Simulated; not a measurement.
The numbers below are computed, except where a source is named.
Polarisability of the einsteinium ion Es+, [Rn] 5f11 7s1, at imaginary frequency. Code: a radial shooting solver on a logarithmic mesh with Libxc functionals. Model: scalar-relativistic Kohn-Sham, LDA (Slater exchange, Perdew-Wang correlation), spin-polarised, spherical densities, finite nucleus; open shells are filled with parallel spins first (spin-orbit coupling, left out, can overturn this in heavy ions); Fermi nuclear charge, rms radius 5.85 fm (estimated from 0.836 A^(1/3) + 0.57 fm). Response by self-consistent Sternheimer equations with the Hartree and adiabatic LDA kernel, the relativistic mass of each level held fixed and spin-orbit coupling left out.

| w (hartree) | alpha1(iw) (bohr^3) |
|---|---|
| 0.00266 | 47.06 |
| 0.0143 | 46.81 |
| 0.0360 | 45.49 |
| 0.0697 | 41.76 |
| 0.118 | 34.93 |
| 0.186 | 26.43 |
| 0.280 | 18.75 |
| 0.413 | 13.15 |
| 0.605 | 9.348 |
| 0.892 | 6.632 |
| 1.35 | 4.480 |
| 2.12 | 2.726 |
| 3.59 | 1.400 |
| 6.94 | 0.5380 |
| 17.5 | 0.1199 |

Static values: alpha1 = 47.07 bohr^3 (6.975 angstrom^3; uncoupled 78.89). C6 = 411.5, triple-dipole C9 = 12690 atomic units. One-pole (London) frequency 4 C6 / (3 alpha1^2) = 0.248 hartree, against 0.371 for minus the highest occupied eigenvalue.

The run behind this needed 2.6 s on one thread (processor not recorded).
